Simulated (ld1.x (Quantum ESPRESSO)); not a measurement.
**iron (Fe) ultrasoft: all-electron and pseudo phase curves**

```
Element                 : Fe (Z = 26)
Generator               : ld1.x (Quantum ESPRESSO) 7.5
Type                    : ultrasoft
Functional              : BP86
Relativity              : scalar-relativistic
Frozen core             : [Ne]
Valence charge          : 16
Reference configuration : 3s2 3p6 3d6 4s1.75 4p0.25
Partial waves           : 3s (bound): rcut 1.10, rcutus 1.20 bohr; 4s (bound): rcut 1.10, rcutus 1.20 bohr; 3p (bound): rcut 1.20, rcutus 1.30 bohr; 4p (bound): rcut 1.20, rcutus 1.30 bohr; 3d (bound): rcut 1.40, rcutus 1.70 bohr; 3d channel at 0.05 Ry: rcut 1.40, rcutus 1.70 bohr
Local potential         : all-electron potential smoothed inside 1.60 bohr (lloc = -1)
Core correction         : Bessel-smoothed model core inside 1.15 bohr
Augmentation charge     : built from norm-conserving waves at rcut, not smoothed further
```

The phase is arctan(r·u′/u) with u = r·R(r), unwrapped; energies in Ry, scanned from -9 to 5 Ry. A pole is an energy at which the radial function vanishes at the test radius. The pseudo phase is shifted by a multiple of π to meet the all-electron one at the reference energy, and phase errors are pseudo minus all-electron; the curves can meet again beyond the range given. Levels narrower than the energy grid can be missing from the lists of poles.

Problem. For each channel, where are the poles, and over which energies does the pseudopotential scatter like the atom?

Solution.

| channel | radius (bohr) | reference energy (Ry) | poles, all-electron | poles, pseudo | unbroken range about the reference energy with phases within 0.05 rad | phase error 1 Ry above the reference energy (rad) |
| --- | --- | --- | --- | --- | --- | --- |
| s | 1.84 | -0.42 | -6.81 | -6.95, -3.33 | not even at the reference energy | +0.772 |
| p | 1.84 | -0.12 | -4.22 | -4.36, -1.69 | not even at the reference energy | +0.346 |
| d | 1.84 | -0.59 | -0.01 | -0.14 | not even at the reference energy | -0.028 |

A Bessel basis up to 400 Ry misses an occupied level by 1.47 Ry, so cutoffs and ghosts were not judged. The potential misses its own reference levels by up to 1.9 eV, so it is not fit for use.

Phases in the p channel:

| E (Ry) | all-electron | pseudo |
| --- | --- | --- |
| -9.00 | 1.371 | 4.512 |
| -8.76 | 1.367 | 4.509 |
| -8.52 | 1.364 | 4.505 |
| -8.28 | 1.359 | 4.500 |
| -8.04 | 1.355 | 4.495 |
| -7.80 | 1.349 | 4.490 |
| -7.56 | 1.344 | 4.484 |
| -7.32 | 1.338 | 4.478 |
| -7.08 | 1.331 | 4.471 |
| -6.84 | 1.323 | 4.462 |
| -6.60 | 1.313 | 4.452 |
| -6.36 | 1.302 | 4.440 |
| -6.12 | 1.289 | 4.424 |
| -5.88 | 1.271 | 4.404 |
| -5.64 | 1.247 | 4.374 |
| -5.40 | 1.209 | 4.324 |
| -5.16 | 1.143 | 4.220 |
| -4.92 | 0.979 | 3.861 |
| -4.68 | 0.142 | 2.180 |
| -4.44 | -1.322 | 1.631 |
| -4.20 | -1.583 | 1.500 |
| -3.96 | -1.672 | 1.440 |
| -3.72 | -1.719 | 1.403 |
| -3.48 | -1.751 | 1.375 |
| -3.24 | -1.774 | 1.350 |
| -3.00 | -1.794 | 1.327 |
| -2.76 | -1.812 | 1.300 |
| -2.52 | -1.829 | 1.265 |
| -2.28 | -1.846 | 1.203 |
| -2.04 | -1.863 | 0.994 |
| -1.80 | -1.881 | -1.294 |
| -1.56 | -1.901 | -1.685 |
| -1.32 | -1.921 | -1.764 |
| -1.08 | -1.944 | -1.804 |
| -0.84 | -1.970 | -1.833 |
| -0.60 | -2.000 | -1.858 |
| -0.36 | -2.034 | -1.881 |
| -0.12 | -2.074 | -1.903 |
| 0.12 | -2.122 | -1.927 |
| 0.36 | -2.180 | -1.952 |
| 0.60 | -2.252 | -1.979 |
| 0.84 | -2.343 | -2.009 |
| 1.08 | -2.459 | -2.042 |
| 1.32 | -2.607 | -2.080 |
| 1.56 | -2.797 | -2.124 |
| 1.80 | -3.026 | -2.176 |
| 2.04 | -3.281 | -2.237 |
| 2.28 | -3.532 | -2.310 |
| 2.52 | -3.751 | -2.399 |
| 2.76 | -3.929 | -2.506 |
| 3.00 | -4.069 | -2.636 |
| 3.24 | -4.177 | -2.792 |
| 3.48 | -4.262 | -2.971 |
| 3.72 | -4.330 | -3.168 |
| 3.96 | -4.385 | -3.367 |
| 4.20 | -4.430 | -3.555 |
| 4.44 | -4.468 | -3.721 |
| 4.68 | -4.501 | -3.862 |
| 4.92 | -4.529 | -3.979 |

Time and hardware: the calculation behind this needed 1.4 s of wall time on one thread (processor not recorded).
